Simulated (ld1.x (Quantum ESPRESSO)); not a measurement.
**LDA (PZ) TM dataset for Zn, scalar-relativistic all-electron reference.**

```json
{
 "Element": "zinc",
 "Generator": "ld1.x (Quantum ESPRESSO) 7.5",
 "Type": "norm-conserving Troullier–Martins (Kleinman–Bylander form)",
 "Functional": "LDA (PZ)",
 "Relativity": "scalar-relativistic",
 "Frozen core": "[Ne]",
 "Valence charge": "20",
 "Reference configuration": "3s2 3p6 3d10 4s0.5 4p0 (charge +1.5)",
 "Partial waves": "3p (bound): rc 0.85 bohr; 3d (bound): rc 0.75 bohr; 3s (bound): rc 0.75 bohr",
 "Local potential": "the s channel",
 "Core correction": "a·sin(br)/r model core inside 0.45 bohr"
}
```

Occupied shells without a wave of their own: 4s. They enter only through the test configuration that unscreens the potential, and ld1.x also counts them in the model core charge.

All-electron outer shells of the reference configuration (LDA (PZ), scalar-relativistic, ld1.x):

| shell | level (eV) | outermost node (bohr) | outermost maximum (bohr) |
| --- | --- | --- | --- |
| 2p | -1018.44 | – | 0.15 |
| 3s | -143.83 | 0.28 | 0.59 |
| 3p | -98.49 | 0.25 | 0.59 |
| 3d | -25.52 | – | 0.56 |
| 4s | -18.76 | 0.84 | 1.94 |
| 4p | -11.82 | 0.91 | 2.37 |

Problem. Does the generator finish with these settings?

Solution. Yes, a potential is produced.

Problem. Estimate the cutoffs (Ry, on a coarse ladder) from which the occupation-weighted sum of valence levels, in a spherical-Bessel basis at the reference potential, stays within 10 and 1 mRy of its value at 400 Ry.

Solution. over 300 Ry and over 300 Ry.

Problem. What does a ghost test show?

Solution. No extra level below or beside the all-electron valence levels (p, d, s, f tested).

Problem. Which valence shell sets the plane-wave cutoff?

Solution. 3d: its level needs over 300 Ry to come within 1 mRy, against 300 Ry for 3s.

Its largest configuration-test error is +175 meV (3s2 3p5 3d10 4s2 4p0). 2 of 9 tests not solved or not reliable.

ld1.x takes every shell without a wave as core, so the model core holds the 4s electrons as well and exchange and correlation see them twice. This cancels in the reference configuration, but the file is broken for other ones, and its errors say nothing about a proper core correction.

Run time: the calculation behind this needed 2.9 s of wall time on one thread (processor not recorded).
